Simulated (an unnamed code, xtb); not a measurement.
Bond length: GFN2-xTB against PBE0 for 16 species with O–H bonds (Å; each level at its own relaxed geometries; xtb for GFN2-xTB; the unnamed code for the rest; where no basis is named, def2-TZVP; DFT functionals carry a dispersion term only where D3 is named).

| species | quantity | GFN2-xTB |
|---|---|---|
| Ga(OH)3, singlet | mean O–H bond | 0.957 |
| SiF3(OH), singlet | mean O–H bond | 0.954 |
| GeO(OH)2, singlet | mean O–H bond | 0.959 |
| GeF2(OH)2, singlet | mean O–H bond | 0.959 |
| ClH5O2Si2 (SMILES O[Si](O)([SiH3])Cl), singlet | mean O–H bond | 0.954 |
| SiO(OH)2, singlet | mean O–H bond | 0.954 |
| Cl2H4OSi2 (SMILES O[Si]([SiH3])(Cl)Cl), singlet | mean O–H bond | 0.957 |
| GeCl3(OH), singlet | mean O–H bond | 0.957 |
| H8O3Si3 (SMILES O[Si](O)([SiH3])O[SiH3]), singlet | mean O–H bond | 0.954 |
| GeCl(OH)3, singlet | mean O–H bond | 0.956 |
| H6O3Si2 (SMILES O[Si](O)(O)[SiH3]), singlet | mean O–H bond | 0.953 |
| GaCl2(OH), singlet | mean O–H bond | 0.957 |
| H4O3Si2 (SMILES O[SiH]1O[SiH2]O1), singlet | mean O–H bond | 0.956 |
| C2H4OSi (SMILES OC1=C[SiH2]1), singlet | mean O–H bond | 0.964 |
| GeF(OH)3, singlet | mean O–H bond | 0.956 |
| GeH2(OH)2, singlet | mean O–H bond | 0.955 |

**Question.** In which direction, and by how much, should these GFN2-xTB values differ from PBE0?

**Answer.** Over these rows GFN2-xTB lies above PBE0 in 1 and below it in 15. Mean signed difference -0.004 Å (median -0.005), mean absolute 0.004 Å. Range: -0.007 (SiO(OH)2, singlet) to +0.003 (C2H4OSi (SMILES OC1=C[SiH2]1), singlet); nearest: Ga(OH)3, singlet; GeF2(OH)2, singlet; Cl2H4OSi2 (SMILES O[Si]([SiH3])(Cl)Cl), singlet; H4O3Si2 (SMILES O[SiH]1O[SiH2]O1), singlet; C2H4OSi (SMILES OC1=C[SiH2]1), singlet.

```json
[
 {"species": "Ga(OH)3, singlet", "quantity": "mean O–H bond", "GFN2-xTB": "0.957", "PBE0": "0.960", "GFN2-xTB − PBE0": "-0.003"},
 {"species": "SiF3(OH), singlet", "quantity": "mean O–H bond", "GFN2-xTB": "0.954", "PBE0": "0.958", "GFN2-xTB − PBE0": "-0.004"},
 {"species": "GeO(OH)2, singlet", "quantity": "mean O–H bond", "GFN2-xTB": "0.959", "PBE0": "0.963", "GFN2-xTB − PBE0": "-0.005"},
 {"species": "GeF2(OH)2, singlet", "quantity": "mean O–H bond", "GFN2-xTB": "0.959", "PBE0": "0.961", "GFN2-xTB − PBE0": "-0.003"},
 {"species": "ClH5O2Si2 (SMILES O[Si](O)([SiH3])Cl), singlet", "quantity": "mean O–H bond", "GFN2-xTB": "0.954", "PBE0": "0.959", "GFN2-xTB − PBE0": "-0.005"},
 {"species": "SiO(OH)2, singlet", "quantity": "mean O–H bond", "GFN2-xTB": "0.954", "PBE0": "0.961", "GFN2-xTB − PBE0": "-0.007"},
 {"species": "Cl2H4OSi2 (SMILES O[Si]([SiH3])(Cl)Cl), singlet", "quantity": "mean O–H bond", "GFN2-xTB": "0.957", "PBE0": "0.960", "GFN2-xTB − PBE0": "-0.003"},
 {"species": "GeCl3(OH), singlet", "quantity": "mean O–H bond", "GFN2-xTB": "0.957", "PBE0": "0.962", "GFN2-xTB − PBE0": "-0.006"},
 {"species": "H8O3Si3 (SMILES O[Si](O)([SiH3])O[SiH3]), singlet", "quantity": "mean O–H bond", "GFN2-xTB": "0.954", "PBE0": "0.959", "GFN2-xTB − PBE0": "-0.005"},
 {"species": "GeCl(OH)3, singlet", "quantity": "mean O–H bond", "GFN2-xTB": "0.956", "PBE0": "0.961", "GFN2-xTB − PBE0": "-0.005"},
 {"species": "H6O3Si2 (SMILES O[Si](O)(O)[SiH3]), singlet", "quantity": "mean O–H bond", "GFN2-xTB": "0.953", "PBE0": "0.959", "GFN2-xTB − PBE0": "-0.006"},
 {"species": "GaCl2(OH), singlet", "quantity": "mean O–H bond", "GFN2-xTB": "0.957", "PBE0": "0.961", "GFN2-xTB − PBE0": "-0.004"},
 {"species": "H4O3Si2 (SMILES O[SiH]1O[SiH2]O1), singlet", "quantity": "mean O–H bond", "GFN2-xTB": "0.956", "PBE0": "0.959", "GFN2-xTB − PBE0": "-0.003"},
 {"species": "C2H4OSi (SMILES OC1=C[SiH2]1), singlet", "quantity": "mean O–H bond", "GFN2-xTB": "0.964", "PBE0": "0.961", "GFN2-xTB − PBE0": "+0.003"},
 {"species": "GeF(OH)3, singlet", "quantity": "mean O–H bond", "GFN2-xTB": "0.956", "PBE0": "0.961", "GFN2-xTB − PBE0": "-0.005"},
 {"species": "GeH2(OH)2, singlet", "quantity": "mean O–H bond", "GFN2-xTB": "0.955", "PBE0": "0.960", "GFN2-xTB − PBE0": "-0.005"}
]
```

PBE0 is itself an approximate functional, so these are differences between two approximations. How the rows were picked: each rests on the lowest structure that PBE0 found for a species, here main-group singlets alone whose bonds of this kind lie within 0.06 Å of each other, and only if it has the bonds drawn (isomer and cluster sets apart). 66 such values of this class stand on points that pass the checks (modes over 15 cm⁻¹, clear bonding, no singlet with degenerate open orbitals and, where defined, T1 under 0.022 for singlets or 0.03 for open shells and <S²> within 0.1 of the pure value); species with a large T1 in CCSD(T) are not taken. For 25 of them GFN2-xTB reaches like points (same bonds, angles within 12°, torsions within 30°, angle sums at three-coordinate atoms within 8°) that pass too; the other 41 are left out, so the spread may be understated. These 16, one a species, are a random draw from those not tabulated elsewhere. Differences are taken before rounding.
